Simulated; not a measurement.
Values are calculated unless marked as measured or tabulated.
Species: Ga28+. Configuration: [He] 2s1 (the NIST ground configuration).

Level of theory: Dirac Kohn-Sham, BLYP, spin-unpolarised, spherical densities, finite nucleus; Fermi nuclear charge, rms radius 3.9973 fm (a radial shooting solver on a logarithmic mesh with Libxc functionals).

Energy parts (hartree):
total: -1063.43256
kinetic: 1092.01915
electron-nucleus: -2187.33793
Hartree: 54.04507
exchange-correlation: -22.15884

Orbitals (lengths in bohr, moments of r in powers of bohr; <r^-3> diverges for s and p1/2; r(max) is where P^2 peaks):
orbital	occ.	eigenvalue (hartree)	r(max)	<1/r>	<r^2>	<r^-3>	small-component weight
1s1/2	2	-453.8534	0.03170	31.46	0.003125	-	1.27e-02
2s1/2	1	-107.6453	0.1719	7.638	0.04596	-	2.96e-03

The highest occupied level is 2s1/2 at -2929.2 eV. Summed over all electrons, <r^2> = 0.05221 bohr^2, which gives a Langevin (diamagnetic) susceptibility term of -0.0413 x 10^-6 cm^3/mol. The electron density at the nucleus is 2.71e+04 e/bohr^3. For comparison, the ionisation energy in NIST's Atomic Spectra Database is 2984.4 eV (theoretical). In exact Kohn-Sham theory the highest level is minus the ionisation energy, but local and semilocal functionals leave it too shallow, through self-interaction and a potential that decays too fast; potentials with the right tail come closer. The density falls to 0.001 e/bohr^3 at r = 0.61 bohr.

Beside tabulated values, note that spin-unpolarised runs miss the spin-polarisation part of the exchange energy of open shells.

Time and hardware: the calculation behind this needed 0.02 s of wall time on one thread of Intel Xeon Platinum 8488C. The host was shared, so the time is rough.
